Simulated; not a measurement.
The numbers below are computed, except where a source is named.
Charge is removed step by step from the 6d (averaged over the sub-levels emptied) level of U, starting from [Rn] 5f3 6d1 7s2. Code: a radial shooting solver on a logarithmic mesh with Libxc functionals. Model: Dirac Kohn-Sham, PBE, spin-unpolarised, spherical densities, finite nucleus; open shells are shared between the two j in proportion to 2j + 1; Fermi nuclear charge, rms radius 5.8571 fm.

[
 {"removed (e)": "0", "E - E(0) (eV)": "0.000", "eigenvalue (eV)": "-2.348", "E minus straight line (eV)": "0.000"},
 {"removed (e)": "0.125", "E - E(0) (eV)": "0.338", "eigenvalue (eV)": "-3.059", "E minus straight line (eV)": "-0.339"},
 {"removed (e)": "0.25", "E - E(0) (eV)": "0.766", "eigenvalue (eV)": "-3.798", "E minus straight line (eV)": "-0.587"},
 {"removed (e)": "0.375", "E - E(0) (eV)": "1.288", "eigenvalue (eV)": "-4.562", "E minus straight line (eV)": "-0.741"},
 {"removed (e)": "0.5", "E - E(0) (eV)": "1.907", "eigenvalue (eV)": "-5.350", "E minus straight line (eV)": "-0.798"},
 {"removed (e)": "0.625", "E - E(0) (eV)": "2.627", "eigenvalue (eV)": "-6.161", "E minus straight line (eV)": "-0.755"},
 {"removed (e)": "0.75", "E - E(0) (eV)": "3.448", "eigenvalue (eV)": "-6.992", "E minus straight line (eV)": "-0.609"},
 {"removed (e)": "0.875", "E - E(0) (eV)": "4.375", "eigenvalue (eV)": "-7.842", "E minus straight line (eV)": "-0.358"},
 {"removed (e)": "1", "E - E(0) (eV)": "5.410", "eigenvalue (eV)": "-8.712", "E minus straight line (eV)": "0.000"}
]

Removing the whole electron costs 5.410 eV by Delta-SCF, against 2.348 eV from minus the eigenvalue at the starting occupation. Slater's transition state (half an electron removed) gives 5.350 eV. Integrating minus the eigenvalue over the occupation (Janak's theorem) gives 5.410 eV. The mean slope of the eigenvalue, de/dn, is 6.36 eV per electron. Ionisation energy of U in the NIST Atomic Spectra Database: 6.194 eV (measured).

Beside tabulated values, note that spin-unpolarised runs miss the spin-polarisation part of the exchange energy of open shells.

Run times: 9 timed runs behind this took 0.2 to 0.22 s of wall time each (median 0.2 s), on one thread (processor not recorded).
